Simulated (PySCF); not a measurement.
# Finite-field polarisability of Zn²⁺ (zinc, charge +2)

[Ar] 3d10, closed-shell 1S. Calculation: PySCF 2.14, in dyall-av2z (16s12p7d2f, 101 functions); the non-relativistic Hamiltonian (point nucleus). Frozen: [Ar]. Energy changes in a uniform field (μhartree):

```
axis  F (au)        HF       MP2      CCSD   CCSD(T)
   x  0.0097  -100.000  -118.425  -112.049  -114.858
   x  0.0194  -400.119  -473.907  -448.377  -459.634
```

Q: Derive α along x at CCSD(T) from the two fields.

A: With ΔE = −αF²/2 − γF⁴/24, α = −(16 ΔE(F) − ΔE(2F))/(6F²) = 2.441 bohr³.

Q: And the mean polarisability at each level?

A: HF 2.125, MP2 2.517, CCSD 2.381, CCSD(T) 2.441 bohr³.

A double-zeta set is small for polarisabilities.
